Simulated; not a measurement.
The numbers below are computed, except where a source is named.
Ge III, configuration [Ar] 3d10 4s1.5 4f0.5 (fractional occupations, a model configuration). Level of theory: Dirac Kohn-Sham, PBEsol, spin-unpolarised, spherical densities, finite nucleus; open shells fill j = l - 1/2 first; Fermi nuclear charge, rms radius 4.0742 fm (a radial shooting solver on a logarithmic mesh with Libxc functionals).

Radial electron density D(r) = 4 pi r^2 rho(r):

r (bohr)  D(r) (e/bohr)
0.004494          4.841
0.005232          6.206
0.006042          7.796
0.007034          9.834
0.008189          12.28
0.009533          15.14
0.0111            18.42
0.01292           22.05
0.01492           25.70
0.01737           29.59
0.02022           33.24
0.02354           36.33
0.02741           38.49
0.0319            39.44
0.03685           39.10
0.04289           37.55
0.04994           35.26
0.05813           33.03
0.06768           31.83
0.07816           32.39
0.09099           35.01
0.1059            39.15
0.1233            43.34
0.1436            45.65
0.1671            44.57
0.193             40.17
0.2247            33.34
0.2616            26.83
0.3045            23.18
0.3545            23.30
0.4127            25.91
0.4766            28.27
0.5549            28.36
0.646             25.24
0.752             19.85
0.8755            13.93
1.011             9.163
1.177             5.603
1.37              3.441
1.595             2.208
1.857             1.455
2.162            0.9209
2.497            0.5429
2.907            0.2754
3.384            0.1342
3.939           0.08330
4.586           0.08128
5.339           0.09246
6.166           0.09574
7.178           0.08165
8.356           0.05306
9.728           0.02600
11.32          0.009398
13.18          0.002364
15.23         0.0004333

D(r) has 4 maxima, at r = 0.0329, 0.148, 0.516, 5.97 bohr, and minima at 0.0699, 0.327, 4.27 bohr, inside which lie 2.10, 11.00, 29.57 electrons.

Run time: the calculation behind this took 0.11 s of wall time on one thread (processor not recorded).
